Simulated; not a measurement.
No V, configuration [Rn] 5f12. All-electron calculation, scalar-relativistic Kohn-Sham, MS2 meta-GGA, spin-polarised, spherical densities, finite nucleus; open shells are filled with parallel spins first (spin-orbit coupling, left out, can overturn this in heavy ions); meta-GGA in the generalised Kohn-Sham scheme; Fermi nuclear charge, rms radius 5.9 fm (estimated from 0.836 A^(1/3) + 0.57 fm). Program: a radial shooting solver on a logarithmic mesh with Libxc functionals.

Radial electron density D(r) = 4 pi r^2 rho(r):

r (bohr),D(r) (e/bohr),spin D(r)
0.001806,72.71,-0.0000338
0.002103,83.78,-0.0000386
0.002428,94.89,-0.0000433
0.002804,106.3,-0.0000482
0.003239,117.7,-0.0000531
0.00374,128.5,-0.0000582
0.004319,138.1,-0.0000635
0.005029,146.2,-0.0000700
0.005807,151.2,-0.0000778
0.006707,153.2,-0.0000889
0.007746,152.0,-0.000106
0.008945,148.0,-0.000132
0.01033,142.1,-0.000172
0.01193,136.2,-0.000231
0.01389,132.3,-0.000319
0.01604,133.3,-0.000429
0.01853,140.8,-0.000564
0.02139,154.9,-0.000713
0.02471,173.5,-0.000853
0.02853,192.0,-0.000935
0.03322,205.0,-0.000850
0.03836,206.2,-0.000372
0.04431,196.0,0.00102
0.05117,179.4,0.00446
0.05909,166.2,0.0122
0.06825,165.3,0.0286
0.07945,179.4,0.0626
0.09176,197.0,0.120
0.106,203.1,0.212
0.1224,188.3,0.340
0.1413,159.6,0.493
0.1632,136.2,0.637
0.19,133.7,0.717
0.2195,146.7,0.668
0.2534,153.0,0.477
0.2927,136.8,0.207
0.338,103.5,0.00810
0.3904,72.52,0.0556
0.4508,57.51,0.449
0.5249,55.53,1.17
0.6061,54.90,1.91
0.7,48.80,2.41
0.8085,39.00,2.51
0.9337,29.70,2.23
1.078,22.58,1.72
1.255,16.66,1.14
1.45,11.67,0.668
1.674,7.262,0.336
1.934,3.869,0.142
2.233,1.715,0.0483
2.579,0.6176,0.0128
3.002,0.1626,0.00224
3.467,0.03465,0.000271
4.004,0.005390,0.0000120
4.625,0.0005889,-0.00000188

D(r) has 5 maxima, at r = 0.00682, 0.0363, 0.103, 0.247, 0.555 bohr, and minima at 0.0146, 0.0640, 0.178, 0.504 bohr, inside which lie 1.81, 10.67, 30.22, 63.62 electrons.

Run time: the run behind this took 0.4 s of wall time on one thread (processor not recorded).
